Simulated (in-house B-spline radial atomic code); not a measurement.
## Ionising the uranium ion U⁵⁺ with different functionals

Computed with an all-electron radial atomic-structure program (B-spline basis): four-component Dirac-Coulomb Hamiltonian, Fermi nucleus of rms radius 5.8571 fm, spin-restricted, spherical fractional occupations for the functionals, and exact exchange of hybrids averaged over the configuration. The ionisation energy is the difference of two self-consistent energies, [Rn] 5f1 → [Xe] 4f14 5d10 6s2 6p6, without Breit or QED terms; ε is the level of the shell that loses the electron (mean over j). The electron is taken from both j subshells in proportion to 2j + 1, so the result is a j average, not the step between ground levels.

```tsv
method	rung	ΔSCF (eV)	-ε(5f) (eV)
PBE0	global hybrid	?	?
B97-1	global hybrid	62.81	56.64
B3LYP	global hybrid	?	?
LC-wPBE	range-separated hybrid	62.82	59.83
```

**Question.** What does PBE0 give?

**Answer.** ΔSCF 62.79 eV, and -ε(5f) = 57.00 eV.

**Question.** What does B3LYP give?

**Answer.** ΔSCF 62.78 eV, and -ε(5f) = 56.52 eV.

**Question.** Among the functionals, which spreads more, the ΔSCF values or the orbital energies?

**Answer.** The orbital energies: ΔSCF values span about 0.04 eV and the orbital energies 3.31 eV; here energy differences depend much less on the functional than eigenvalues do.

**Question.** How do they compare with the NIST value?

**Answer.** NIST lists 62 eV ± 1.6 (semi-empirical, ground level to ground level). Errors run from +0.78 to +0.82 eV; all lie within about twice that uncertainty, so the table can't rank the methods.

Run times: 4 timed runs behind this needed 4.6 to 21 s of wall time each, on one thread (processor not recorded).
